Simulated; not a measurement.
Ligand-field states of cis-[V(NH3)2(ox)2]- (C4H6N2O8V⁻) at its PBE-D4/def2-SVP geometry (relaxed as a triplet).

```xyz
21

V     0.080    0.096    0.073
N    -1.182   -1.612    0.614
H    -2.076   -1.120    0.768
H    -0.816   -1.902    1.532
H    -1.329   -2.449    0.038
N    -0.406   -0.278   -2.031
H    -0.250    0.635   -2.482
H    -1.289   -0.672   -2.377
H     0.384   -0.894   -2.279
O     0.879   -0.269    1.802
C     2.035   -0.918    1.847
O     2.684   -1.144    2.857
C     2.486   -1.406    0.417
O     3.480   -2.101    0.252
O     1.663   -0.981   -0.517
O    -1.643    1.007    0.534
C    -1.748    2.285    0.241
O    -2.729    2.996    0.419
C    -0.421    2.838   -0.407
O    -0.274    4.013   -0.706
O     0.472    1.875   -0.596
```

CASSCF(2,5) on the V 3d shell in def2-SVP, averaged with equal weights over 10 triplets and 15 singlets, then SC-NEVPT2; no spin–orbit coupling. The space holds no ligand orbitals and no second d shell, so covalent complexes are described poorly.

Task: Estimate the states' energies above the lowest.

Result: 
```csv
state,CASSCF (cm⁻¹),NEVPT2 (cm⁻¹)
triplet 1,0,0
triplet 2,1286,1716
triplet 3,2996,3640
triplet 4,12894,14971
triplet 5,13745,15702
triplet 6,16142,18630
triplet 7,23848,24160
triplet 8,27977,27611
triplet 9,29793,29640
triplet 10,30366,33664
singlet 1,12729,11031
singlet 2,13219,11567
singlet 3,15171,13870
singlet 4,16045,14883
singlet 5,16651,15590
singlet 6,27545,27438
singlet 7,28124,27974
singlet 8,29899,28748
singlet 9,30537,30764
singlet 10,32213,32567
singlet 11,33993,34365
singlet 12,36084,36898
singlet 13,44327,45992
singlet 14,44690,46717
singlet 15,65387,62994
```
The lowest NEVPT2 state is a triplet. Run time 4.3 min (2 threads of AMD EPYC 7R13 on a shared host and a share (18 GiB) of an NVIDIA H100 80GB HBM3), peak host memory 2.1 GiB.
